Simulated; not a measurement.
Neutral americium, [Rn] 5f7 7s2. Method: non-relativistic Kohn-Sham, exchange-only LDA, spin-polarised, spherical densities, point nucleus; computed with a radial shooting solver on a logarithmic mesh with Libxc functionals. Every spin shell is full or empty, so the densities are truly spherical. Functionals are evaluated on that one density, not self-consistently. Rank these exchange functionals by their error against the exact value of the orbitals, and give that value: LDA, RPBE, PW86, AM05, B86b, EV93, TPSS, SCAN, Tao-Mo.

Answer. Exact: -454.566 hartree. From best to worst, with 100 (|E| - |E exact|)/|E exact| (equal figures are ties): B86b 0.00, SCAN +0.02, RPBE -0.22, PW86 -0.43, TPSS -0.46, EV93 -0.54, Tao-Mo -0.82, AM05 -3.34, LDA -3.51.

The run behind this needed 0.32 s (wall time) on one thread (processor not recorded).
